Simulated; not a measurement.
Starting geometry of a relaxation: [Be(Me)]+ (intended: SMILES [Be+][CH3]), all coordinates scaled by 0.88.

```xyz
5

Be    -1.0138    -0.5984    -0.7971
C      0.0290     0.0178     0.0226
H      0.5668    -0.6011     0.5440
H     -0.2822     0.6516     0.6912
H      0.7002     0.5301    -0.4607
```
Charge +1, spin multiplicity 1.

Method: r2SCAN/def2-TZVP, restricted.

After 5 energy evaluations the energy has fallen by 135.7 kJ/mol and the intended bonds are there. The end point (C3v): minimum.

Final geometry:
Bond lengths (Å): Be1–C2 1.645, C2–H3 1.095, C2–H4 1.095, C2–H5 1.095; angles (°): Be1–C2–H3 109.8, Be1–C2–H4 109.9, Be1–C2–H5 109.9, H3–C2–H4 109.1, H3–C2–H5 109.1, H4–C2–H5 109.1.

Bonds are judged by distance (1.2 times the sum of covalent radii, 1.32 for bridging hydrogen, 1.5 where pieces are held stiffly; atoms across a flat four-ring of two O, N, S or halogen bridges, and doubly bridged s-block atoms, are not joined).
